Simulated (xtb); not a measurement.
Someone meant to run GFN2-xTB with ALPB(water) (xtb 6.7.1) on disilylmethane (CH8Si2), singlet, geometry from GFN2-xTB.

xtb was given this input:
```
$ xtb mol.xyz --gfn 2 --chrg 0 --uhf 0 --alpb water --json

# file mol.xyz
12

Si    1.46950070    0.67524300   -0.00431472
C     0.24995850   -0.77336248   -0.14074454
Si   -1.58286457   -0.32449931    0.06814671
H     2.83970087    0.18299439   -0.18517777
H     1.18101404    1.66895244   -1.04054280
H     1.35867644    1.29737643    1.31671504
H     0.51380546   -1.52489859    0.60468436
H     0.38453397   -1.25453083   -1.11051382
H    -1.98252766    0.63279647   -0.96544211
H    -1.80486526    0.26122046    1.39181573
H    -1.80486526    0.26122046    1.39181573
H    -2.40299462   -1.53414758   -0.06071914
```

Output, abridged:

```
   ID    Z sym.   atoms
    1   14 Si     1, 3
    2    6 C      2
    3    1 H      4-12

           -------------------------------------------------
          |                Calculation Setup                |
           -------------------------------------------------

########################################################################
[ERROR] Program stopped due to fatal error
-3- Some atoms in the start geometry are *very* close
-2- XTB REFUSES TO CONTINUE WITH THIS CALCULATION!
-1- Found *very* short distance of  0.000E+00 for H10-H11
########################################################################
```

### Question
Diagnose this run.

### Answer
The line of atom 10 was pasted twice. The program stops before any SCF cycle: `-1- Found *very* short distance of  0.000E+00 for H10-H11`. Mend: delete the second copy.
```diff
 # file mol.xyz
-12
+11
-H    -1.80486526    0.26122046    1.39181573
```
The mended run converges to -9.66382 Eh.
